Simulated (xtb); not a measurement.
C5H16N3Si, doublet, geometry from GFN2-xTB; GFN2-xTB with ALPB(dmf) (xtb).

xtb was given this input:
```
$ xtb mol.xyz --gfn 2 --uhf 1 --alpb dmf --json

# file mol.xyz
25

C     -0.58603532     2.84199175    -0.30860513
N     -0.77325389     1.45884864    -0.49758314
Si    -0.31609404     0.18977654     0.48854006
N     -0.99614097    -1.21302385    -0.25631308
C     -2.27601054    -1.13612976    -0.89264503
C     -0.69106025    -2.51509937     0.25636449
N      1.42787167    -0.04160229     0.38868197
C      2.03486924    -0.60846799    -0.77782973
C      2.26430076     0.89217977     1.06958990
H     -1.03280564     3.22133306     0.61865679
H     -1.00804880     3.37977101    -1.16277992
H      0.48553630     3.08491704    -0.26505166
H     -0.50377803     0.17048094     1.95346205
H     -3.09516787    -1.31053872    -0.18244848
H     -2.34861457    -1.88699442    -1.68515268
H     -2.38761198    -0.14248525    -1.31535587
H     -1.43316647    -2.84431024     0.99642341
H      0.28743743    -2.50214945     0.72777611
H     -0.68498878    -3.24950187    -0.55665588
H      2.86037887    -1.26862737    -0.48826881
H      1.29058861    -1.18251521    -1.32089627
H      2.44030214     0.16610693    -1.43958838
H      1.77538119     1.22025957     1.98306097
H      2.46947953     1.77831940     0.45142311
H      3.22467401     0.43265941     1.32108733
```

Output, abridged:

```
   ID    Z sym.   atoms
    1    6 C      1, 5, 6, 8, 9
    2    7 N      2, 4, 7
    3   14 Si     3
    4    1 H      10-25

           -------------------------------------------------
          |                Calculation Setup                |
           -------------------------------------------------

           -------------------------------------------------
          |                 G F N 2 - x T B                 |
           -------------------------------------------------

      * Solvation model:               ALPB
        Solvent                        dmf
        Parameter file                 internal GFN2-xTB/ALPB
        Dielectric constant                3.7000E+01
        Reference state                gsolv [1 M gas/solution]
        Free energy shift                  6.0086E-03 Eh       3.7705E+00 kcal/mol
        Temperature                        2.9815E+02 K
        Density                            9.5000E-01 kg/L
        Solvent mass                       7.3100E+01 g/mol
        Interaction kernel             P16
        Born radius scaling (c1)           1.8540E+00
        Born radii integrator          GBOBC
        Born offset                        0.0000E+00 a0       0.0000E+00 AA
        H-bond correction              true
        Ion screening                  false
        Surface tension                    1.0000E-05 Eh       1.5569E+01 dyn/cm
        Grid points                               230 per atom

          ...................................................
          :                      SETUP                      :
          :.................................................:
          :  # basis functions                  58          :
          :  # atomic orbitals                  57          :
          :  # shells                           35          :
          :  # electrons                        55          :
          :  max. iterations                   250          :
          :  Hamiltonian                  GFN2-xTB          :
          :  restarted?                      false          :
          :  GBSA solvation                   true          :
          :  PC potential                    false          :
          :  electronic temp.          300.0000000     K    :
          :  accuracy                    1.0000000          :
          :  -> integral cutoff          0.2500000E+02      :
          :  -> integral neglect         0.1000000E-07      :
[...]
         :: total energy             -29.365291459891 Eh    ::
[...]
                            13 H    0.852
     4   7 N    3.308 --     5 C    1.053     6 C    1.052     3 Si   0.942
     5   6 C    3.983 --     4 N    1.053    16 H    0.983    15 H    0.976
                            14 H    0.972
     6   6 C    3.985 --     4 N    1.052    18 H    0.991    19 H    0.973
                            17 H    0.973
     7   7 N    3.337 --     9 C    1.064     8 C    1.050     3 Si   0.863
                             2 N    0.172
     8   6 C    3.980 --     7 N    1.050    21 H    0.984    22 H    0.969
                            20 H    0.964
     9   6 C    3.984 --     7 N    1.064    23 H    0.992    25 H    0.967
                            24 H    0.961
    10   1 H    0.997 --     1 C    0.968
    11   1 H    0.995 --     1 C    0.966
    12   1 H    0.991 --     1 C    0.931
    13   1 H    0.989 --     3 Si   0.852
    14   1 H    0.996 --     5 C    0.972
    15   1 H    0.997 --     5 C    0.976
    16   1 H    0.997 --     5 C    0.983
    17   1 H    0.996 --     6 C    0.973
    18   1 H    0.998 --     6 C    0.991
    19   1 H    0.997 --     6 C    0.973
    20   1 H    0.995 --     8 C    0.964
    21   1 H    0.997 --     8 C    0.984
    22   1 H    0.997 --     8 C    0.969
    23   1 H    0.999 --     9 C    0.992
    24   1 H    0.997 --     9 C    0.961
    25   1 H    0.995 --     9 C    0.967
 ---------------------------------------------------------------------------

Topologies differ in total number of bonds
Writing topology from bond orders to xtbtopo.mol

molecular dipole:
                 x           y           z       tot (Debye)
 q only:        0.526       0.012       0.099
   full:        0.794      -0.169       0.296       2.196
molecular quadrupole (traceless):
                xx          xy          yy          xz          yz          zz
 q only:        0.873       0.546       1.448       0.185       1.198      -2.322
  q+dip:        0.801       2.012       1.371      -0.879       0.674      -2.173
   full:        2.405       3.234       2.659      -0.652       2.166      -5.065

           -------------------------------------------------
          | TOTAL ENERGY              -29.365291459891 Eh   |
          | GRADIENT NORM               0.004130960862 Eh/α |
          | HOMO-LUMO GAP               5.831777763522 eV   |
           -------------------------------------------------

normal termination of xtb
```
